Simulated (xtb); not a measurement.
HSb (SMILES [SbH]), triplet, geometry from GFN2-xTB.

Here is a job for xtb.
```
$ xtb mol.xyz --gfn 2 --uhf 2 --json

# file mol.xyz
2

Sb    -0.00000000    -0.00000000    -0.03385819
H      0.00000000     0.00000000     1.72676754
```

Question: What does this run give for the partial charges in atom order, total energy?

Answer: 
```json
{
 "partial_charges_in_atom_order": "Sb1 0.13, H2 -0.13",
 "total_energy": "-2.6720 Eh"
}
```
